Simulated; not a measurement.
All-electron atom: Ac in [Rn] 6d1 7s1 7p1 (not the ground configuration). Method: Dirac Kohn-Sham, PBE, spin-unpolarised, spherical densities, point nucleus; open shells are shared between the two j in proportion to 2j + 1; computed with a radial shooting solver on a logarithmic mesh with Libxc functionals.

Spin-orbit splittings of the eigenvalues, e(l+1/2) - e(l-1/2), with zeta = 2 splitting/(2l+1) and mean radii in bohr:

[
 {"shell": "2p", "occ.": "6", "splitting (eV)": "3251", "zeta (eV)": "2168", "<r> j=l-1/2": "0.04832", "<r> j=l+1/2": "0.05815"},
 {"shell": "3p", "occ.": "6", "splitting (eV)": "742.5", "zeta (eV)": "495.0", "<r> j=l-1/2": "0.1455", "<r> j=l+1/2": "0.1632"},
 {"shell": "3d", "occ.": "10", "splitting (eV)": "153.1", "zeta (eV)": "61.23", "<r> j=l-1/2": "0.1410", "<r> j=l+1/2": "0.1463"},
 {"shell": "4p", "occ.": "6", "splitting (eV)": "190.2", "zeta (eV)": "126.8", "<r> j=l-1/2": "0.3365", "<r> j=l+1/2": "0.3724"},
 {"shell": "4d", "occ.": "10", "splitting (eV)": "35.24", "zeta (eV)": "14.09", "<r> j=l-1/2": "0.3710", "<r> j=l+1/2": "0.3819"},
 {"shell": "4f", "occ.": "14", "splitting (eV)": "8.874", "zeta (eV)": "2.535", "<r> j=l-1/2": "0.3761", "<r> j=l+1/2": "0.3817"},
 {"shell": "5p", "occ.": "6", "splitting (eV)": "42.64", "zeta (eV)": "28.43", "<r> j=l-1/2": "0.7480", "<r> j=l+1/2": "0.8280"},
 {"shell": "5d", "occ.": "10", "splitting (eV)": "6.170", "zeta (eV)": "2.468", "<r> j=l-1/2": "0.9449", "<r> j=l+1/2": "0.9745"},
 {"shell": "6p", "occ.": "6", "splitting (eV)": "6.731", "zeta (eV)": "4.487", "<r> j=l-1/2": "1.806", "<r> j=l+1/2": "2.041"},
 {"shell": "6d", "occ.": "1", "splitting (eV)": "0.4139", "zeta (eV)": "0.1656", "<r> j=l-1/2": "3.313", "<r> j=l+1/2": "3.498"},
 {"shell": "7p", "occ.": "1", "splitting (eV)": "0.5435", "zeta (eV)": "0.3623", "<r> j=l-1/2": "5.503", "<r> j=l+1/2": "6.260"}
]

The run behind this took 0.21 s of wall time on one thread (processor not recorded).
